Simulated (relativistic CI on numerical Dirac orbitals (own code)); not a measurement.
# Pa5+: M4,5 absorption edge

Computed with this model: Dirac-Coulomb-Breit CI, KLI orbitals optimised for each configuration, a model potential for QED, valence Slater integrals scaled by 0.7, multiplet model of core-to-valence dipole absorption; configurations [Xe] 4f14 5d10 6s2 6p6 → [Ar] 3d9 4s2 4p6 4d10 4f14 5s2 5p6 5d10 5f 6s2 6p6; 80 K; Lorentzian 3 eV and Gaussian 0.5 eV FWHM. Energies are those of the free ion, without screening or charge transfer. The branching ratio is the share of the lower-energy edge in the whole absorption, uncertain by about 0.02 where the edges overlap. S is read from ⟨S²⟩ = S(S + 1).

free ion: ground-state S = 0.00, centroid 3512.82 eV, branching ratio 0.610. Peaks (eV, height): 3448.5 (100), 3614.0 (65).

The statistical ratio of this edge is 3/5 = 0.600. Values above it arise where the holes sit mainly in the j = l + 1/2 valence subshell or the ground state has high spin; values below it where core-valence Coulomb terms move weight to the upper edge, as in nearly empty shells. At deep edges of heavy elements the radial integrals of the two core levels differ, which raises the baseline.

Strongest unbroadened transitions for free ion:

| Energy (eV) | Relative strength |
| --- | --- |
| 3445.87 | 0.0 |
| 3448.30 | 100.0 |
| 3613.90 | 63.9 |
